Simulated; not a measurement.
cis-[FeBr2(NCMe)4]+ (C₈H₁₂Br₂FeN₄⁺). The state is a doublet with charge 1. Geometry PBE-D4/def2-SVP; atoms count from 1.

Cartesian coordinates in Å:
```
Fe 0.102 0.742 -0.602
Br 2.021 1.928 -1.279
N -1.377 -0.345 0.063
C -2.303 -0.956 0.423
C -3.488 -1.683 0.836
H -4.374 -1.269 0.311
H -3.644 -1.585 1.929
H -3.393 -2.758 0.582
Br -1.485 1.941 -1.862
N 1.280 -0.355 0.505
C 2.035 -0.973 1.143
C 3.018 -1.707 1.917
H 4.020 -1.259 1.756
H 3.046 -2.769 1.601
H 2.776 -1.661 2.997
N -0.122 1.996 0.782
C -0.248 2.852 1.564
C -0.396 3.953 2.494
H -1.284 4.559 2.220
H 0.503 4.601 2.453
H -0.523 3.581 3.531
N 0.344 -0.394 -2.083
C 0.503 -1.007 -3.062
C 0.707 -1.721 -4.306
H 1.680 -1.429 -4.750
H -0.101 -1.464 -5.022
H 0.703 -2.816 -4.140
```

Single mean-field runs in def2-TZVP are fitted with def2-universal-jkfit. The name describes the sextet; other states may take another shape. At PBE0-D4/def2-TZVP a sextet of charge 1 lies 0.86 eV below the doublet, each at its own geometry.

Q: Estimate the Mulliken populations from the PBE0/def2-TZVP orbitals of the program.

A: 
| atom | charge (e) | spin (α − β) | d electrons |
| --- | --- | --- | --- |
| Fe1 | -0.40 | 1.06 | 6.58 |
| Br2 | -0.25 | 0.01 | – |
| N3 | 0.13 | -0.02 | – |
| C4 | -0.05 | 0.01 | – |
| C5 | -0.26 | 0.00 | – |
| H6 | 0.20 | 0.00 | – |
| H7 | 0.19 | 0.00 | – |
| H8 | 0.19 | 0.00 | – |
| Br9 | -0.25 | 0.01 | – |
| N10 | 0.13 | -0.02 | – |
| C11 | -0.05 | 0.01 | – |
| C12 | -0.26 | 0.00 | – |
| H13 | 0.20 | 0.00 | – |
| H14 | 0.19 | 0.00 | – |
| H15 | 0.19 | 0.00 | – |
| N16 | 0.22 | -0.01 | – |
| C17 | 0.02 | -0.01 | – |
| C18 | -0.27 | 0.00 | – |
| H19 | 0.20 | 0.00 | – |
| H20 | 0.20 | 0.00 | – |
| H21 | 0.19 | 0.00 | – |
| N22 | 0.22 | -0.01 | – |
| C23 | 0.02 | -0.01 | – |
| C24 | -0.27 | 0.00 | – |
| H25 | 0.20 | 0.00 | – |
| H26 | 0.20 | 0.00 | – |
| H27 | 0.18 | 0.00 | – |
Mulliken values depend strongly on the basis.

Q: Where does the spin sit?

A: Summed by element: Fe 1.06, Br 0.02, N -0.06, C -0.01, H 0.00, of 1 unpaired in all. Largest on single atoms: Fe1 1.06, N3 -0.02, N10 -0.02.

Q: And the Mayer bond orders between heavy atoms (over 0.3)?

A: Fe1–Br2 1.15 (2.35 Å); Fe1–N3 0.60 (1.95 Å); Fe1–Br9 1.15 (2.35 Å); Fe1–N10 0.60 (1.95 Å); Fe1–N16 0.72 (1.88 Å); Fe1–N22 0.72 (1.88 Å); N3–C4 2.70 (1.17 Å); C4–C5 0.97 (1.45 Å); N10–C11 2.70 (1.17 Å); C11–C12 0.97 (1.45 Å); N16–C17 2.63 (1.17 Å); C17–C18 0.96 (1.45 Å); N22–C23 2.63 (1.17 Å); C23–C24 0.96 (1.45 Å).
